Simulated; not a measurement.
**Ligand exchange: InH(CH3)Br + CH3Cl → InH(CH3)Cl + CH3Br**

Species: InH(CH3)Br, singlet; CH3Cl (chloromethane) `CCl`, singlet; InH(CH3)Cl, singlet; CH3Br (bromomethane) `CBr`, singlet. The partners trade Br for Cl: In–Br and C–Cl bonds give way to In–Cl and C–Br.

Shapes, held fixed at every level: PBE0-D4/def2-TZVP. Programs: an electronic-structure code. The zero-point and thermal change to 298 K, harmonic and unscaled (PBE0-D4/def2-TZVP), is -0.9 kJ/mol.

Question: Estimate ΔH(298 K) of this reaction.

Answer: The highest level, CCSD(T)/def2-TZVPP, gives ΔH(298 K) = +4.4 kJ/mol; the levels span +4.4 to +9.3. The column of differences is taken from that level and isn't an error. No measured value is set beside it here. For atoms past krypton def2 sets carry core potentials with scalar relativity. Relativity is left out for Br. Outer-core shells of Br, In are correlated, in sets that cover them unevenly. Core time is wall time times threads, on shared x86 and Arm servers, and rough.

```json
{"level": "SPW92/def2-TZVPP", "kind": "LDA", "ΔH(298 K) (kJ/mol)": "+8.6", "less CCSD(T)/def2-TZVPP": "+4.2", "core time (sum over the molecules)": "21 s"}
{"level": "r2SCAN-D4/def2-TZVPP", "kind": "meta-GGA", "ΔH(298 K) (kJ/mol)": "+6.6", "less CCSD(T)/def2-TZVPP": "+2.2", "core time (sum over the molecules)": "45 s"}
{"level": "PBE0-D4/def2-TZVPP", "kind": "global hybrid", "ΔH(298 K) (kJ/mol)": "+8.4", "less CCSD(T)/def2-TZVPP": "+4.0", "core time (sum over the molecules)": "31 s"}
{"level": "wB97M-V/def2-TZVPP", "kind": "range-separated hybrid", "ΔH(298 K) (kJ/mol)": "+6.7", "less CCSD(T)/def2-TZVPP": "+2.3", "core time (sum over the molecules)": "88 s"}
{"level": "CCSD(T)/def2-SVP", "kind": "coupled cluster or CI", "ΔH(298 K) (kJ/mol)": "+8.7", "less CCSD(T)/def2-TZVPP": "+4.3", "core time (sum over the molecules)": "27 s"}
{"level": "CCSD/def2-SVP", "kind": "coupled cluster or CI", "ΔH(298 K) (kJ/mol)": "+9.3", "less CCSD(T)/def2-TZVPP": "+4.9", "core time (sum over the molecules)": "–"}
{"level": "CCSD(T)/def2-TZVPP", "kind": "coupled cluster or CI", "ΔH(298 K) (kJ/mol)": "+4.4", "less CCSD(T)/def2-TZVPP": "0.0", "core time (sum over the molecules)": "7.5 min"}
```

Time and hardware: 28 timed runs behind this (inputs of 5 to 7 atoms) took 0.45 to 83 s of wall time each (median 3.8 s), on 2 to 4 threads (processor not recorded). Of these: CCSD(T)/def2-SVP single point (4 runs), 0.45 to 4.3 s each; PBE0-D4/def2-TZVPP single point (4 runs), 1.3 to 3.5 s each; r2SCAN-D4/def2-TZVPP single point (4 runs), 2.8 to 4.4 s each; wB97M-V/def2-TZVPP single point (4 runs), 4.9 to 10 s each; CCSD(T)/def2-TZVPP single point (4 runs), 3 to 77 s each; PBE0-D4/def2-TZVP vibrational analysis (4 runs), 16 to 83 s each. The times give a sense of scale, and aren't a controlled comparison. The program was a development build.
